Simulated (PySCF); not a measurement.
# Bonding in [NiH(CO)3]-

Compound: [NiH(CO)3]-, C3HNiO3 (charge -1 and singlet state).
Z-matrix (Å and degrees, PBE0-D3(BJ)/def2-SVP geometry), rows numbered from 1:
```
Ni
H   1  1.5510
C   1  1.7543  2  100.35
O   3  1.1597  1  174.63  2     1.01
C   1  1.7547  2  100.04  3  -120.15
O   5  1.1597  1  174.29  2    -1.17
C   1  1.7545  2  100.39  3   119.70
O   7  1.1599  1  174.46  2    -4.65
```

Bond orders from the PBE0/pcSseg-1 (pcSseg-2 on Ni) density (PySCF). Isolated species at its PBE0-D3(BJ)/def2-SVP geometry, gas phase. The pcSseg-1 basis has no diffuse functions, a weakness for an anion.

Question: Set the Mayer orders of the bonds between heavy atoms beside their lengths.

Answer: 
```csv
bond,length (Å),Mayer order
Ni1–C3,1.754,1.173
Ni1–C5,1.755,1.172
Ni1–C7,1.754,1.173
C3–O4,1.160,2.147
C5–O6,1.160,2.147
C7–O8,1.160,2.146
```

Question: And the bonds to hydrogen?

Answer: H–Ni: 0.55 (1 bond).

Question: Sum the orders of all bonds at each heavy atom with more than one neighbour.

Answer: Ni1 4.070, C3 3.320, C5 3.319, C7 3.319. Orders between atoms that aren't bonded are not in these sums.

For a closed shell the Mayer order of atoms A and B is Σ (PS)μν (PS)νμ over the basis functions μ on A and ν on B, with P the density and S the overlap matrix.

These values come from a run that also computed NMR shieldings. Hardware: one thread, Arm Neoverse V2 (aarch64), shared host. Cost: 28 s (with the writing of density and orbital grids), 1.0 GiB resident at most.
